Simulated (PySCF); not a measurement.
## H5AlSi2, SMILES `[AlH2][Si][SiH3]` (charge 0, multiplicity 3)

The numbers are results of PySCF with PBE0-D3(BJ)/def2-TZVP, not measurements.

```json
{
 "highest_occupied_spin_orbital": "-6.19 eV",
 "dipole_moment": "0.20 D",
 "total_energy": "-22422.13 eV",
 "cost": "roughly 90 core-seconds"
}
```

```xyz
8

Al     2.3558     0.4736     0.0435
Si     0.4483    -0.9649    -0.0206
Si    -1.8088    -0.4307    -0.2464
H      3.7924    -0.1733     0.2052
H      2.1430     2.0421    -0.0772
H     -2.5543    -0.8036     0.9863
H     -1.9757     1.0300    -0.4842
H     -2.4009    -1.1732    -1.3918
```
Charge 0, spin multiplicity 3.
